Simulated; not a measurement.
```yaml
crystal:
  periodic: [false, false, false]
  atoms:
    - {symbol: F, position_ang: [-2.076680, -0.469953, 0.854788]}
    - {symbol: Si, position_ang: [-0.622338, -0.145840, 0.261051]}
    - {symbol: Si, position_ang: [1.079267, -0.578016, 1.775951]}
    - {symbol: C, position_ang: [-0.516457, 1.164990, -1.018265]}
    - {symbol: C, position_ang: [-0.410124, -0.294644, -1.555279]}
    - {symbol: H, position_ang: [0.932318, 0.254630, 2.997968]}
    - {symbol: H, position_ang: [2.352920, -0.231972, 1.090682]}
    - {symbol: H, position_ang: [1.098786, -2.012598, 2.162970]}
    - {symbol: H, position_ang: [-1.422904, 1.696141, -1.293777]}
    - {symbol: H, position_ang: [0.371046, 1.782942, -1.109557]}
    - {symbol: H, position_ang: [0.544038, -0.587933, -1.981234]}
    - {symbol: H, position_ang: [-1.252870, -0.632946, -2.151099]}
basis:
  gaussian: {orbitals: def2-TZVPPP}
magnetization: {spin_polarized: true, initial_magnetization: 0}
hamiltonian: {xc: {name: BHLYP}, dispersion: d3bjatm}
```

```sh
$ dft run in.yaml --threads 4 --pin off --events-out ev --progress --plain --max-ram 10444MiB
```

(1) How does the program answer? (An estimate is asked.)

Answers

(1) The program gave: The program refused the input.
```
Error: <dir> can't be read: No such file or directory (os error 2)
```
